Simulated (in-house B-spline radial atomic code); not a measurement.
Ionisation energies along the 81-electron series, configuration 1s2 2s2 2p6 3s2 3p6 3d10 4s2 4p6 4d10 4f14 5s2 5p6 5d10 5f5/2(1) 6s2, as differences of self-consistent energies. Dirac energy differences include first-order Breit, QED and recoil terms. NIST's values go from ground level to ground level; the uncertainty of those that are theory runs from under 0.1 % in few-electron ions to several per cent in heavy many-electron ones. Computed with a radial B-spline atomic code at the basis-set limit: Dirac-Hartree-Fock, jj configuration that fills j = l - 1/2 first, finite nuclei.

For ions that NIST doesn't list, the configuration is carried over from the isoelectronic series.

A number in brackets counts the electrons of a j subshell.

| ion | configuration after | ionisation energy (eV) | IE/(q+1)² (eV) | -ε less Coulomb ΔSCF (eV) | Breit and QED recoil part (eV) | tabulated value (eV) | tabulated kind | computed minus tabulated (eV) |
| --- | --- | --- | --- | --- | --- | --- | --- | --- |
| Cm15+ | [Xe] 4f14 5d10 6s2 | 262.5 | 1.0254 | 0.85947 | 0.10996 | 272 | tabulated theory | -9.5 |
| Bk16+ | [Xe] 4f14 5d10 6s2 | ? | ? | ? | ? | ? | tabulated theory | ? |
| Cf17+ | [Xe] 4f14 5d10 6s2 | ? | ? | ? | ? | ? | tabulated theory | ? |
| Es18+ | [Xe] 4f14 5d10 6s2 | 355.7 | 0.98535 | 0.93741 | 0.10775 | 367 | tabulated theory | -11.3 |
| Fm19+ | [Xe] 4f14 5d10 6s2 | 389.2 | 0.97306 | 0.95977 | 0.10501 | 402 | tabulated theory | -12.8 |
| Md20+ | [Xe] 4f14 5d10 6s2 | 423.9 | 0.96132 | 0.98066 | 0.10126 | 438 | tabulated theory | -14.1 |
| No21+ | [Xe] 4f14 5d10 6s2 | 459.9 | 0.9501 | 1.0003 | 0.096474 | 475 | tabulated theory | -15.1 |
| Lr22+ | [Xe] 4f14 5d10 5f5/2(1) 6s1 | 503.3 | 0.95145 | - | -0.94332 | 510 | tabulated theory | -6.7 |
| Rf23+ | [Xe] 4f14 5d10 5f5/2(1) 6s1 | 538.2 | 0.93442 | - | -1.0183 | - | - | - |
| Db24+ | [Xe] 4f14 5d10 5f5/2(1) 6s1 | 574.3 | 0.9188 | 0.29548 | -1.0971 | - | - | - |
| Sg25+ | [Xe] 4f14 5d10 5f5/2(1) 6s1 | ? | ? | ? | ? | - | - | - |
| Bh26+ | [Xe] 4f14 5d10 5f5/2(1) 6s1 | 649.7 | 0.89124 | 0.38925 | -1.2664 | - | - | - |

(1) Fill in the row of Bk16+.

(2) Fill in the row of Cf17+.

(3) Fill in the row of Sg25+.

## Answers

(1) ionisation energy (eV): 292.3; IE/(q+1)² (eV): 1.0115; -ε less Coulomb ΔSCF (eV): 0.88753; Breit and QED recoil part (eV): 0.11022; tabulated value (eV): 303; computed minus tabulated (eV): -10.7.

(2) ionisation energy (eV): 323.4; IE/(q+1)² (eV): 0.99818; -ε less Coulomb ΔSCF (eV): 0.91341; Breit and QED recoil part (eV): 0.10948; tabulated value (eV): 334; computed minus tabulated (eV): -10.6.

(3) ionisation energy (eV): 611.4; IE/(q+1)² (eV): 0.90445; -ε less Coulomb ΔSCF (eV): 0.38419; Breit and QED recoil part (eV): -1.1797.

Cost: 24 timed runs behind this took 0.86 to 1.6 s of wall time each (median 1.2 s), on one thread (processor not recorded).
